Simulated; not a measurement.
Reactions of `[NH2][SnH2][SiH2]O`.

Computed with an electronic-structure code on PBE0-D4/def2-TZVP structures; ΔE is electronic, products minus reactants. CCSD(T)/CBS is the MP2 limit (def2-TZVPP, def2-QZVPP) plus CCSD(T) − MP2 in def2-TZVPP, frozen cores. This one scheme is used for every species. def2 core potentials past Kr. For Br, Ga, Sn outer-core shells are correlated without core-valence functions, which leaves a few kJ/mol of doubt a bond. Scalar relativity is left out up to krypton. Each species was taken in one conformer, which may not be the lowest.

```tsv
reaction	MP2/CBS(def2) (eV)
`[NH2][SnH2][SiH2]O` + `O[Si](F)(Cl)Cl` → `O[SiH2]O[Si](F)(Cl)Cl` + `[NH2][SnH3]`	-1.03
`[NH2][SnH2][SiH2]O` + `C#COC=N` → `C#C[O][SnH2][NH2]` + `N=C[SiH2]O`	-0.62
`[NH2][SnH2][SiH2]O` + `[OH][AlH2]` → `O[SiH2][O][AlH2]` + `[NH2][SnH3]`	-1.04
`[NH2][SnH2][SiH2]O` + `[CH2]1[S][GaH]1` → `[NH2][SnH3]` + `O[SiH2][Ga]1[CH2][S]1`	0.07
`[NH2][SnH2][SiH2]O` + `C[SiH2]O` → `O[SiH2]C[SiH2]O` + `[NH2][SnH3]`	0.09
`[NH2][SnH2][SiH2]O` + `C[SiH](N)Br` → `C[SiH](N)[SiH2]O` + `[NH2][SnH2][Br]`	0.57
`[NH2][SnH2][SiH2]O` + `C[O][Zn][CH3]` → `[CH3][SnH2][SiH2]O` + `C[O][Zn][NH2]`	-0.01
`[NH2][SnH2][SiH2]O` + `N[SiH](O)Cl` → `O[SiH2]N[SiH](O)Cl` + `[NH2][SnH3]`	-0.42
`[NH2][SnH2][SiH2]O` + `B[SiH]1CO1` → `O[SiH2][SiH]1CO1` + `[BH2][SnH2][NH2]`	0.32
`[NH2][SnH2][SiH2]O` → `[NH2][SnH3]` + `O[SiH]`	2.43
```

Q: Give the CCSD(T)/CBS values in the same order. (An estimate is asked.)

A: Computed: -1.04, -0.60, -1.06, 0.03, 0.08, 0.49, -0.02, -0.43, 0.30, 2.24 eV.

Largest T1 diagnostic: 0.018, for `B[SiH]1CO1`.

Wall times of runs on species here (4 to 14 atoms): PBE0-D4/def2-TZVPP single point (25 runs), 0.3 to 12 s each on 2 to 4 threads, plus one NVIDIA H100 GPU for 3 of the runs; PBE0-D4/def2-TZVP vibrational analysis (18 runs), 6 s to 3.5 min each on 2 to 4 threads, plus one NVIDIA H100 GPU for one of the runs. They ran on various AMD EPYC, Arm Neoverse and Intel Xeon processors (where recorded). Some hosts and some GPUs were shared, so the times are rough. The program was a development build.
